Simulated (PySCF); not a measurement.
Compound: B(TeMe2)Me3, C5H15BTe.
SMILES: `C[Te](C)->B(C)(C)C`

The closed-shell ground state was solved at several levels (PySCF, density fitting, gas phase). Isolated species at its PBE0-D3(BJ)/def2-SVP geometry, gas phase. Atoms past krypton carry effective core potentials; spin–orbit coupling is left out.

```tsv
level	basis functions	total energy (Eh)	HOMO (eV)	LUMO (eV)	gap (eV)	dipole (D)
PBE0/pcSseg-1 (def2-TZVP on Te)	227	-492.1376	-6.48	-0.71	5.77	3.35
KT2/pcSseg-1 (def2-TZVP on Te)	227	-497.9396	-5.56	-1.71	3.85	3.33
```

**Question.** Estimate the row for wB97X-D/def2-SVPD, a basis of 275 functions; the other rows only guide the guess.

**Answer.** Total energy -492.2876 Eh, HOMO -8.15 eV, LUMO 0.82 eV, gap 8.97 eV, dipole 3.28 D.

**Question.** Over all these levels, which gives the widest orbital gap and which the narrowest?

**Answer.** wB97X-D/def2-SVPD (range-separated hybrid) has the widest, 8.97 eV, and KT2/pcSseg-1 (def2-TZVP on Te) (GGA) the narrowest, 3.85 eV. Functional and basis both differ between the two, so the spread mixes both effects.

**Question.** How far do the dipole and the HOMO energy spread over the levels?

**Answer.** The dipole runs from 3.28 to 3.35 D (mean 3.32 D) and the HOMO from -8.15 to -5.56 eV.

The pairwise dispersion term of wB97X-D wasn't added to the energies; at a given geometry it leaves orbitals and properties as they are.

Wall times with 22 atoms in the input: PBE0/pcSseg-1 Te:def2-TZVP NMR shielding, 49 s; KT2/pcSseg-1 Te:def2-TZVP NMR shielding, 52 s; TDDFT wB97X-D/def2-SVPD, 91 s. They ran on one thread of Arm Neoverse V2. Each time covers all that its run computed. The hosts were shared, so the times are rough.
